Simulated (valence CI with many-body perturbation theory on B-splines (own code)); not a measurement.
## Pa⁸³⁺ in brief

Method: configuration interaction combined with many-body perturbation theory (CI+MBPT): six valence electrons over a frozen Dirac-Fock core [He], radial functions for each j: 9 s, 9 p, 8 d, 6 f, 3 g, 1 h, with the one-electron correlation potential Σ1, the two-electron term Σ2, the three-electron term Σ3, Breit, model QED; selected CI, second order for the rest, scaled by the run's own slope (own B-spline code, finite nucleus).

No measured spectrum was set against this ion. As an estimate, large intervals hold to a few tenths of a per cent, small ones and those within an open d or f shell to about a per cent. Among the levels kept, up to 1900 cm⁻¹ of a level comes from second order outside the variational space, and about a tenth of that is noise between levels of different J, which matters for small intervals.

Levels are named by their leading jj configuration (3d3/2^4 stands for four electrons in 3d with j = 3/2), which in mixed levels can hold well under half, so a name can repeat and another be missing.

Rates and lifetimes use the calculated energies. Strong lines usually hold to 10 to 20 %, long lifetimes can be off by a factor of two.

Problem. What is the ground level?

Solution. (2s^2 2p1/2^2 2p3/2^2) J=2, composition 67 % 2s2 2p4 3P + 33 % 2s2 2p4 1D, g = 1.282.

Problem. Among levels below 17676 eV, which E1 lines absorb most strongly from the ground level?

Solution. to (2s^2 2p1/2^2 2p3/2 3d5/2) J=3 at 0.08430 nm, f = 0.819; to (2s^2 2p1/2^2 2p3/2 3d5/2) J=2 at 0.08440 nm, f = 0.260; to (2s 2p1/2^2 2p3/2^2 3p1/2) J=3 at 0.07117 nm, f = 0.133.

Problem. What are the static dipole polarisabilities of the lowest levels?

Solution. (2s^2 2p1/2^2 2p3/2^2) J=2 1.86e-05 (tensor 1.5e-07); (2s^2 2p1/2^2 2p3/2^2) J=0 1.84e-05 bohr³, of which the core gives 7.70e-08.

Problem. Where does the other parity begin?

Solution. At (2s 2p1/2^2 2p3/2^3) J=2, 4309 eV.

Problem. How well does LS coupling describe the low levels?

Solution. Among the lowest 20 levels the leading LS term, summed over configurations, holds 60 % on average. For single configurations the figures are 60 % in LS and 100 % in jj coupling. Terms mix most in the J = 2 level at 13193 eV, where the leading one holds 26 %.

The calculation behind this needed 7.2 min (wall time) on one thread of Intel Xeon at 2.3 GHz. The host was shared, so the time is rough.
